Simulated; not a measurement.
Reactions of C₂H₉BOSi, SMILES `BO[SiH](C)C`.

Calculated with an electronic-structure code (gas phase, PBE0-D4/def2-TZVP geometries, no zero-point term in ΔE). CCSD(T)/CBS adds triple-zeta CCSD(T) − MP2 to the extrapolated MP2 energy (def2 sets, frozen cores). This one scheme is used for every species, atoms too. Functionals use def2-TZVPP. Open shells (•) are unrestricted, without spin–orbit coupling. Spin–orbit coupling would lower the free atoms: a little for B, C, O, Si. For Br outer-core shells are correlated without core-valence functions, so the limit isn't a true one: a few kJ/mol of doubt a bond, and 10 to 20 or more in all where bonds break to atoms. Scalar relativity is left out up to krypton. Each species was taken in one conformer, which may not be the lowest.

```
                                                             reaction  CCSD(T)/CBS(def2) (kJ/mol)
         `BO[SiH](C)C` + `[NH2][AlH2]` → `C[SiH](C)[NH][AlH2]` + `BO`                           ?
                           `BO[SiH](C)C` + HBr → `BO[SiH](C)Br` + CH₄                        -109
                      `BO[SiH](C)C` + `CNC` → `CN(C)[SiH](C)C` + `BO`                          45
                                       `BO[SiH](C)C` → `BC(O)[SiH2]C`                         335
                         `BO[SiH](C)C` + CH₃OH → `CO[SiH](C)C` + `BO`                           ?
                            `BO[SiH](C)C` + CH₄ → `C[SiH](C)C` + `BO`                           ?
                          `BO[SiH](C)C` → B• + 2 C• + 9 H• + O• + Si•                        5345
                            `BO[SiH](C)C` + H–F → `BO[SiH](C)F` + CH₄                        -155
`BO[SiH](C)C` + `[OH][Al]([F])[F]` → `C[O][Al]([F])[F]` + `BO[SiH2]C`                         112
                                 `BO[SiH](C)C` → `B[O]`• + `C[SiH]C`•                         496
```

Problem. Fill in the missing values. (An estimate is asked.)

Solution. The calculation gave: `BO[SiH](C)C` + `[NH2][AlH2]` → `C[SiH](C)[NH][AlH2]` + `BO`: +35.3 kJ/mol; `BO[SiH](C)C` + CH₃OH → `CO[SiH](C)C` + `BO`: -4.0 kJ/mol; `BO[SiH](C)C` + CH₄ → `C[SiH](C)C` + `BO`: +102.3 kJ/mol.

Largest T1 diagnostic: 0.040, for `B[O]`•, so its coupled-cluster energy is less sure.

Wall times of runs on species here (2 to 19 atoms): PBE0-D4/def2-TZVPP single point (20 runs), 0.15 to 11 s each on 2 to 4 threads, plus one NVIDIA H100 GPU for one of the runs; PBE0-D4/def2-TZVP relaxation (20 runs), 0.76 to 57 s each on 2 to 4 threads, plus one NVIDIA H100 GPU for one of the runs; PBE0-D4/def2-TZVP vibrational analysis (14 runs), 1.2 s to 4.1 min each on 2 to 4 threads; CCSD(T)/def2-TZVPP single point (20 runs), 0.25 s to 11 min each on 2 to 4 threads, plus one NVIDIA H100 GPU for 2 of the runs. They ran on various AMD EPYC, Arm Neoverse and Intel Xeon processors (where recorded). Some hosts and some GPUs were shared, so the times are rough. The program was a development build.
